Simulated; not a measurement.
Reactions of AlBH₈Si₂, SMILES `[AlH2][B]([SiH3])[SiH3]`.

Calculated with an electronic-structure code (gas phase, PBE0-D4/def2-TZVP geometries, no zero-point term in ΔE). CCSD(T)/CBS is the MP2 limit (def2-TZVPP, def2-QZVPP) plus CCSD(T) − MP2 in def2-TZVPP, frozen cores. This one scheme is used for every species. Functionals use def2-TZVPP. One conformer a species, not always the lowest.

```json
{"reaction": "`[AlH2][B]([SiH3])[SiH3]` + CH₃NH₂ → `C[NH][AlH2]` + `[SiH3]B[SiH3]`", "PBE0-D4 (kJ/mol)": "-85", "B2PLYP (kJ/mol)": "-105", "ωB97X-V (kJ/mol)": "-98"}
{"reaction": "`[AlH2][B]([SiH3])[SiH3]` + `CC1=CC1` → `CC1=[C]([AlH2])C1` + `[SiH3]B[SiH3]`", "PBE0-D4 (kJ/mol)": "-35", "B2PLYP (kJ/mol)": "-50", "ωB97X-V (kJ/mol)": "-43"}
{"reaction": "`[AlH2][B]([SiH3])[SiH3]` + `[SiH3][SiH2][SiH3]` → `[AlH2][SiH]([SiH3])[SiH3]` + `[SiH3]B[SiH3]`", "PBE0-D4 (kJ/mol)": "-21", "B2PLYP (kJ/mol)": "-20", "ωB97X-V (kJ/mol)": "-19"}
{"reaction": "`[AlH2][B]([SiH3])[SiH3]` + `N=C=O` → `O=C=[N][AlH2]` + `[SiH3]B[SiH3]`", "PBE0-D4 (kJ/mol)": "-134", "B2PLYP (kJ/mol)": "-157", "ωB97X-V (kJ/mol)": "-149"}
{"reaction": "`[AlH2][B]([SiH3])[SiH3]` + `NB(O)F` → `OB(F)[NH][AlH2]` + `[SiH3]B[SiH3]`", "PBE0-D4 (kJ/mol)": "-88", "B2PLYP (kJ/mol)": "-109", "ωB97X-V (kJ/mol)": "-103"}
{"reaction": "`[AlH2][B]([SiH3])[SiH3]` + `OC=S` → `[AlH2][O]C=S` + `[SiH3]B[SiH3]`", "PBE0-D4 (kJ/mol)": "-121", "B2PLYP (kJ/mol)": "-146", "ωB97X-V (kJ/mol)": "-137"}
```

Q: Give the CCSD(T)/CBS values in the same order. (Best estimate.)

A: the program gave: -97, -43, -20, -147, -102, -137 kJ/mol.

Largest T1 diagnostic: 0.018, for `N=C=O`.

Wall times of runs on species here (4 to 13 atoms): PBE0-D4/def2-TZVPP single point (14 runs), 1.1 to 3.8 s each; PBE0-D4/def2-TZVP vibrational analysis (11 runs), 16 s to 2.8 min each. They ran on 2 to 4 threads of various AMD EPYC, Arm Neoverse and Intel Xeon processors (where recorded). Some hosts were shared, and the program was a development build.
